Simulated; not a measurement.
Ligand exchange: AuF + CH2O2 → AuOH + CHFO

Species: AuF, singlet; CH2O2 (formic acid) `O=CO`, singlet; AuOH `[OH][Au]`, singlet; CHFO (formyl fluoride) `O=CF`, singlet. The partners trade F for OH: Au–F and C–OH bonds give way to Au–OH and C–F.

Shapes, held fixed at every level: PBE0-D4/def2-TZVP. Flexible molecules stand in one conformer, not always the lowest. Programs: an electronic-structure code. The zero-point and thermal change to 298 K, harmonic and unscaled (PBE0-D4/def2-TZVP), is -4.5 kJ/mol.

| level | kind | ΔH(298 K) (kJ/mol) | less CCSD(T)/def2-TZVPP | core time (sum over the molecules) |
| --- | --- | --- | --- | --- |
| PBE-D4/def2-TZVPP | GGA | +12.5 | +1.6 | 9 s |
| B3LYP-D4/def2-TZVPP | global hybrid | +19.0 | +8.1 | 12 s |
| wB97M-V/def2-TZVPP | range-separated hybrid | +26.9 | +16.0 | 29 s |
| MP2/def2-TZVPP | perturbation theory | -1.3 | -12.2 | – |
| CCSD(T)/def2-SVP | coupled cluster or CI | +16.0 | +5.1 | 8.8 s |
| CCSD/def2-SVP | coupled cluster or CI | +20.1 | +9.2 | – |
| CCSD(T)/def2-TZVPP | coupled cluster or CI | +10.9 | 0.0 | 48 s |

The highest level, CCSD(T)/def2-TZVPP, gives ΔH(298 K) = +10.9 kJ/mol; the levels span -1.3 to +26.9. They disagree on the sign: 6 of 7 are positive. The column of differences is taken from that level and isn't an error. No measured value is set beside it here. T1 is large for AuF, AuOH, so single-reference values are less sure there. For atoms past krypton def2 sets carry core potentials with scalar relativity. Correlated rows may include outer-core shells of Au, which these sets cover unevenly. Core time is wall time times threads, on shared x86 and Arm servers, and rough.

Time and hardware: 24 timed runs behind this (inputs of 2 to 5 atoms) took 0.3 to 51 s of wall time each (median 1.8 s), on 2 to 4 threads of AMD EPYC or Arm Neoverse V1 (where recorded). Among them: CCSD(T)/def2-SVP single point (4 runs), 0.3 to 1.7 s each; PBE0-D4/def2-TZVP vibrational analysis (4 runs), 5.5 to 51 s each. Each time covers all that its run computed. Some hosts were shared, and the program was a development build.
